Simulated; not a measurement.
Bonds to the group Y in drum (HSn)5(YSn)O6(HCO2)6. Gas-phase values, no solvent. Each species was relaxed from one start; no search for lower structures was made at this level. In the def2 sets, heavy atoms carry core potentials. Strings in code marks are SMILES.

Level of theory: the program with PBE-D3(BJ)/def2-SVP. All candidates: neutral, multiplicity 1.

| Quantity | Value |
|---|---|
| LUMO | -2.51 eV |
| HOMO–LUMO gap | 4.15 eV |
| HOMO | -6.66 eV |

Task: Identify which member has these values.
(A) drum (HSn)5(isopropylSn)O6(HCO2)6
(B) drum (HSn)5(allylSn)O6(HCO2)6
(C) drum (HSn)5(benzylSn)O6(HCO2)6
(D) drum (HSn)5(methylSn)O6(HCO2)6

Result: D, drum (HSn)5(methylSn)O6(HCO2)6. The others give drum (HSn)5(allylSn)O6(HCO2)6: -2.54 eV, 3.46 eV, -6.01 eV; drum (HSn)5(benzylSn)O6(HCO2)6: -2.57 eV, 3.11 eV, -5.68 eV; drum (HSn)5(isopropylSn)O6(HCO2)6: -2.51 eV, 3.83 eV, -6.34 eV
